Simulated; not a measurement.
C$_{3}$H$_{8}$OSi (`C=C(C)O[SiH3]`), relaxed with RKS PBE-D4/def2-SVP from a rough embedded geometry. The force threshold is 0.03 eV/Å; the program also tests the step.

Charge 0, multiplicity 1.

Start:

```xyz
13

C     0.837   -1.457   -1.186
C     0.272   -0.592   -0.411
C    -1.007   -0.943    0.305
O     0.869    0.734   -0.276
Si    0.298    1.941    0.608
H     0.504   -2.493   -1.318
H     1.816   -1.229   -1.683
H    -1.333   -1.897    0.110
H    -0.879   -0.804    1.344
H    -1.818   -0.240   -0.059
H    -1.036    2.336    0.085
H     1.235    3.123    0.447
H     0.241    1.521    2.033
```

```csv
step,energy (eV),largest force (eV/Å),largest move (Å)
1,-13148.5203,4.500,0.000
2,-13149.0510,2.329,0.110
3,-13149.1340,0.549,0.106
4,-13149.1408,0.720,0.166
5,-13149.1660,0.097,0.086
6,-13149.1674,0.152,0.036
7,-13149.1676,0.109,0.037
8,-13149.1681,0.017,0.016
```

End:

```xyz
13

C     0.927   -1.503   -1.223
C     0.280   -0.619   -0.435
C    -1.006   -0.904    0.291
O     0.815    0.635   -0.267
Si    0.265    1.957    0.627
H     0.522   -2.512   -1.374
H     1.865   -1.222   -1.721
H    -1.351   -1.937    0.102
H    -0.884   -0.777    1.388
H    -1.812   -0.209   -0.032
H    -1.091    2.421    0.161
H     1.282    3.028    0.386
H     0.187    1.642    2.098
```

Run time 8 s (4 threads of an Intel Xeon Platinum 8488C on a shared host); peak host memory 0.19 GiB.
